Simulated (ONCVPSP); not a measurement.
Scattering properties, ONCV potential for Np

- Element: neptunium (Np)
- Generator: ONCVPSP 4.0.1
- Type: optimised norm-conserving Vanderbilt (ONCV)
- Functional: PBEsol
- Relativity: scalar-relativistic
- Frozen core: [Xe] 4f14 5d10
- Valence charge: 15
- Reference configuration: 5f4 6s2 6p6 6d1 7s2
- Partial waves: 6s+7s: rc 2.75 bohr, ncon 5, nbas 10, qcut 3.6 1/bohr, 2 projectors; 6p: rc 2.80 bohr, ncon 4, nbas 8, qcut 5.3 1/bohr, 2 projectors, debl 0.9 Ha; 6d: rc 2.80 bohr, ncon 4, nbas 8, qcut 3.1 1/bohr, 2 projectors, debl 2.3 Ha; 5f: rc 1.10 bohr, ncon 4, nbas 9, qcut 11.3 1/bohr, 2 projectors, debl 1.5 Ha
- Local potential: polynomial inside 0.70 bohr (lpopt 5, dvloc0 2 Ha)
- Core correction: Teter function, fcfact 4.75, rcfact 1.4

The phase is arctan(r·R′/R) of the radial function R(r), unwrapped; energies in Ha, scanned from -3 to 5 Ha. A pole is an energy at which the radial function vanishes at the test radius. The pseudo phase is shifted by a multiple of π to meet the all-electron one at the reference energy, and phase errors are pseudo minus all-electron; the curves can meet again beyond the range given. Levels narrower than the energy grid can be missing from the lists of poles. Where the grid stepped over a known ghost or core level, its pole and its step of π were put in at the level’s energy.

```csv
channel,radius (bohr),reference energy (Ha),"poles, all-electron","poles, pseudo",unbroken range about the reference energy with phases within 0.05 rad,phase error 1 Ha above the reference energy (rad)
s,2.79,-0.16,"-1.79, 1.67","-2.09, -1.79, 1.66",-2.1 to 3.0,+0.000
p,2.84,-0.88,"-0.72, 2.56","-0.72, 2.20, 3.11",below 2.2,-0.000
d,2.84,-0.08,"0.56, 4.03","0.56, 3.97",the whole range,-0.001
f,1.12,-0.16,4.47,4.47,the whole range,+0.000
```

Note: ghosts flagged at negative energy: s at -751.5 eV, s at -56.8 eV, p at -515.4 eV, d at -189.7 eV; no localised positive-energy state flagged. A true bound ghost makes a file unfit for plane-wave use.

Phases in the p channel:

| E (Ha) | all-electron | pseudo |
| --- | --- | --- |
| -2.98 | 1.382 | 1.382 |
| -2.54 | 1.356 | 1.356 |
| -2.10 | 1.315 | 1.315 |
| -1.66 | 1.232 | 1.232 |
| -1.22 | 0.844 | 0.844 |
| -0.78 | -1.507 | -1.507 |
| -0.34 | -1.785 | -1.785 |
| 0.10 | -2.041 | -2.041 |
| 0.54 | -2.974 | -2.977 |
| 0.98 | -4.221 | -4.227 |
| 1.42 | -4.508 | -4.516 |
| 1.86 | -4.618 | -4.634 |
| 2.30 | -4.682 | -4.749 |
| 2.74 | -4.732 | -7.771 |
| 3.18 | -4.782 | -7.863 |
| 3.62 | -4.848 | -7.915 |
| 4.06 | -4.976 | -7.976 |
| 4.50 | -5.516 | -8.082 |
| 4.94 | -7.291 | -8.441 |

The phases are scanned on a grid, which can step over a narrow ghost, so a range of agreement may be shorter than given.

Run time: the ONCVPSP run behind this took 5 s of wall time on one thread (processor not recorded).
